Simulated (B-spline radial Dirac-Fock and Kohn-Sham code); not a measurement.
## Scattering functions of Es⁹⁺

System: Es⁹⁺, 1s2 2s2 2p6 3s2 3p6 3d10 4s2 4p6 4d10 4f14 5s2 5p6 5d10 5f4 6s2 6p6.

These are calculated numbers from an atomic code on a B-spline grid; the model is configuration-average Dirac-Fock orbitals. f₀ is the Fourier transform of the spherical electron density, S the Waller-Hartree incoherent function, and s = sin θ/λ. The electron scattering factor follows from the Mott-Bethe formula f_e = 0.023934 Å⁻¹·(Z − f₀)/s².

| s (Å⁻¹) | f₀ | S | f_e (Å) |
| --- | --- | --- | --- |
| 0 | 90.000 | 0.000 | – |
| 0.09 | 88.107 | 1.745 | 32.188 |
| 0.11 | 87.212 | 2.522 | 23.317 |
| 0.13 | 86.172 | 3.391 | 18.167 |
| 0.15 | 85.003 | 4.328 | 14.889 |
| 0.18 | 83.046 | 5.814 | 11.785 |
| 0.21 | 80.899 | 7.345 | 9.824 |
| 0.24 | 78.623 | 8.883 | 8.467 |
| 0.29 | 74.694 | 11.409 | 6.917 |
| 0.34 | 70.780 | 13.864 | 5.843 |
| 0.4 | 66.314 | 16.688 | 4.889 |
| 0.47 | 61.586 | 19.760 | 4.054 |
| 0.55 | 56.862 | 22.925 | 3.334 |
| 0.65 | 51.827 | 26.473 | 2.672 |
| 0.76 | 47.120 | 30.095 | 2.150 |
| 0.9 | 42.036 | 34.408 | 1.683 |
| 1.06 | 37.193 | 38.877 | 1.317 |
| 1.24 | 32.700 | 43.281 | 1.032 |
| 1.46 | 28.174 | 47.725 | 0.795 |
| 1.72 | 23.777 | 51.900 | 0.609 |
| 2.03 | 19.686 | 56.059 | 0.461 |
| 2.39 | 16.414 | 60.312 | 0.346 |
| 2.81 | 14.075 | 64.668 | 0.257 |

f₀ starts at the number of electrons, 90, and has fallen to half at s ≈ 0.82 Å⁻¹. The sum of ⟨r²⟩ over the electrons is 32.67 bohr². For an ion f_e diverges as s goes to zero, because of the net charge.
